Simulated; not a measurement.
AlClH6Si2 (`[AlH2][SiH]([SiH3])Cl`). The species carries charge 0 and has multiplicity 1.

```xyz
10

Al    1.939   -0.385    1.133
Si   -0.230    0.636    0.597
Si   -1.170   -0.167   -1.393
Cl   -1.605    0.277    2.121
H     2.092   -1.354    2.378
H     3.175   -0.083    0.182
H    -0.116    2.119    0.467
H    -2.507    0.436   -1.635
H    -1.311   -1.646   -1.321
H    -0.266    0.167   -2.528
```

Q: List the harmonic frequencies (cm⁻¹, unscaled) at PBE0-D4/def2-TZVP. (An estimate is asked.)

A: Computed: 68, 77, 96, 113, 123, 335, 392, 431, 454, 509, 540, 564, 675, 744, 770, 869, 931, 938, 1913, 1934, 2178, 2209, 2222, 2230.

Q: Is this a minimum?

A: Yes, all 24 modes are real.

Q: Give the ideal-gas thermochemistry at 298.15 K and 1 bar (rigid rotor, harmonic oscillator; point group C1, symmetry number 1).

A: Zero-point energy 127.5 kJ/mol; H(298) − E = 153.2 kJ/mol; entropy 393.1 J/(mol·K), of which translation 169.0, rotation 120.2, vibration 103.9; G(298) − E = 36.0 kJ/mol. Modes under 100 cm⁻¹ are hindered rotations or soft bends, so the harmonic entropy is rough.

Q: And at 400, 500, 600, 800 and 1000 K?

A: 
| T (K) | H − E (kJ/mol) | S (J/mol/K) | G − E (kJ/mol) |
| --- | --- | --- | --- |
| 400 | 167.4 | 433.8 | -6.1 |
| 500 | 182.8 | 468.3 | -51.3 |
| 600 | 199.5 | 498.6 | -99.7 |
| 800 | 235.6 | 550.4 | -204.7 |
| 1000 | 274.5 | 593.7 | -319.3 |

Wall-clock times of runs on this molecule (10 atoms): PBE0-D4/def2-TZVP relaxation, 3.1 min; PBE0-D4/def2-TZVP vibrational analysis, 4.3 min. They ran on 2 threads of Arm Neoverse V1. The hosts were shared, so the times are rough. The program was a development build.
